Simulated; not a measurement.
Reactions of CH$_{7}$BOSSi (`[SiH3]BOCS`).

Computed with an electronic-structure code on PBE0-D4/def2-TZVP structures; ΔE is electronic, products minus reactants. CCSD(T)/CBS is the MP2 limit (def2-TZVPP, def2-QZVPP) plus CCSD(T) − MP2 in def2-TZVPP, frozen cores. This one scheme is used for every species. DFT in def2-TZVPP. One conformer a species, not always the lowest.

```
                                                      reaction  ωB97X-V (kcal/mol)  PBE0-D4 (kcal/mol)  CCSD/CBS(def2) (kcal/mol)  PBE-D4 (kcal/mol)
                 `[SiH3]BOCS` + `O=CO` → `OB[SiH3]` + `O=COCS`                 0.6                 1.2                        0.6                1.4
                                   `[SiH3]BOCS` → `CSBO[SiH3]`               -61.1               -60.7                      -63.8              -58.4
                     `[SiH3]BOCS` + `BO` → `BOB[SiH3]` + `OCS`                11.6                12.3                       10.6               13.8
           `[SiH3]BOCS` + `F[SiH3]` → `F[SiH2]B[SiH3]` + `OCS`                39.3                37.5                       39.0               37.4
               `[SiH3]BOCS` + `FBBCl` → `FBB[SiH3]` + `SCOBCl`                -2.9                -3.3                       -2.7               -3.0
`[SiH3]BOCS` + trisilane → `[SiH3]B[SiH2][SiH3]` + `[SiH3]OCS`                18.7                19.5                       17.2               20.3
                       `[SiH3]BOCS` + H₂O → `OCOB[SiH3]` + H₂S                 1.3                 2.7                        3.3                3.1
   `[SiH3]BOCS` + `FCN[SiH2]Cl` → `SCOBCl` + `FCN[SiH2][SiH3]`                -1.4                -2.6                       -0.2               -3.2
                                   `[SiH3]BOCS` → `CS[SiH2]BO`               -30.0               -32.1                      -31.7              -31.3
             `[SiH3]BOCS` + `OC(F)F` → `FBOCS` + `OC(F)[SiH3]`               -35.8               -34.5                      -38.2              -34.1
```

Give the CCSD(T)/CBS values in the same order. (Estimate.)

The program gave: 0.6, -63.5, 11.5, 39.6, -2.4, 17.7, 3.7, -0.6, -31.9, -37.8 kcal/mol.

Largest T1 diagnostic: 0.016, for `O=CO`.

Wall times of runs on species here (3 to 13 atoms): PBE-D4/def2-TZVPP single point (25 runs), 0.2 to 6 s each on 2 to 4 threads; PBE0-D4/def2-TZVPP single point (25 runs), 0.2 to 6 s each on 2 to 4 threads; CCSD(T)/def2-QZVPP single point (5 runs), 1.4 s to 8 min each on 2 threads; MP2/def2-QZVPP single point (20 runs), 3.5 to 41 s each on 2 to 4 threads; PBE0-D4/def2-TZVP vibrational analysis (20 runs), 0.8 s to 5.4 min each on 2 to 4 threads; CCSD(T)/def2-TZVPP single point (25 runs), 0.3 s to 5.8 min each on 2 to 4 threads. They ran on various AMD EPYC, Arm Neoverse and Intel Xeon processors (where recorded). Some hosts were shared with other jobs. The program was a development build.
